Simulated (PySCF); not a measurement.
C4H9NSi. Atoms are numbered in the order given.

```xyz
15

C      2.5372     0.7809     0.4519
N      1.6562    -0.3663     0.4235
C      0.4867    -0.2587    -0.0439
C     -0.3146     0.9652    -0.5393
Si    -1.8788    -0.0304    -0.0980
C     -0.5481    -1.3876    -0.0628
H      2.8083     1.0052     1.4972
H      2.1273     1.6980    -0.0099
H      3.4754     0.5226    -0.0661
H     -0.0864     1.9247    -0.0546
H     -0.2080     1.0896    -1.6311
H     -2.9619    -0.1215    -1.1179
H     -2.4615     0.3132     1.2294
H     -0.5088    -1.9240    -1.0274
H     -0.4415    -2.1172     0.7515
```

Coordinates come from a ωB97X-D3(BJ)/def2-SVP optimisation. This is a generated structure with no PubChem entry under its InChIKey; it may be hypothetical.

Method: B3LYP/def2-TZVP (PySCF).

ESP charges are fitted to the potential on shells at 1.4 to 2.0 van der Waals radii. Atomic charges (e):

| atom | Mulliken | Löwdin | ESP fit | meta-Löwdin | IAO |
|---|---|---|---|---|---|
| C1 | -0.20 | -0.33 | 0.02 | -0.22 | -0.29 |
| N2 | -0.16 | 0.09 | -0.65 | -0.27 | -0.30 |
| C3 | 0.02 | -0.29 | 0.78 | (withheld) | 0.18 |
| C4 | -0.38 | -0.33 | -0.59 | (withheld) | -0.59 |
| Si5 | 0.32 | 0.34 | 0.51 | 0.64 | 0.79 |
| C6 | -0.29 | -0.30 | -0.64 | (withheld) | -0.56 |
| H7 | 0.12 | 0.12 | 0.08 | (withheld) | 0.15 |
| H8 | 0.08 | 0.10 | -0.01 | (withheld) | 0.11 |
| H9 | 0.12 | 0.12 | 0.07 | (withheld) | 0.15 |
| H10 | 0.13 | 0.13 | 0.17 | (withheld) | 0.15 |
| H11 | 0.12 | 0.15 | 0.15 | (withheld) | 0.16 |
| H12 | -0.05 | -0.04 | -0.12 | -0.10 | -0.13 |
| H13 | -0.05 | -0.04 | -0.11 | -0.10 | -0.13 |
| H14 | 0.11 | 0.15 | 0.16 | (withheld) | 0.16 |
| H15 | 0.12 | 0.14 | 0.17 | (withheld) | 0.16 |

Q: Complete the blanks. (Estimate from the structure and the level; the computed values follow.)

A: 
- C3, meta-Löwdin: 0.16
- C4, meta-Löwdin: -0.48
- C6, meta-Löwdin: -0.46
- H7, meta-Löwdin: 0.12
- H8, meta-Löwdin: 0.08
- H9, meta-Löwdin: 0.12
- H10, meta-Löwdin: 0.12
- H11, meta-Löwdin: 0.13
- H14, meta-Löwdin: 0.13
- H15, meta-Löwdin: 0.13

Computed Mayer and Wiberg (Löwdin basis) orders of the bonds:
| bond | Mayer | Wiberg |
|---|---|---|
| C1–N2 | 0.93 | 1.38 |
| N2–C3 | 2.03 | 2.23 |
| C3–C4 | 0.94 | 1.15 |
| C4–Si5 | 0.97 | 1.08 |
| C3–C6 | 0.94 | 1.16 |
| Si5–C6 | 0.98 | 1.09 |
| C1–H7 | 0.96 | 0.92 |
| C1–H8 | 0.96 | 0.91 |
| C1–H9 | 0.97 | 0.92 |
| C4–H10 | 0.95 | 0.87 |
| C4–H11 | 0.93 | 0.85 |
| Si5–H12 | 0.94 | 0.94 |
| Si5–H13 | 0.94 | 0.93 |
| C6–H14 | 0.93 | 0.84 |
| C6–H15 | 0.95 | 0.87 |
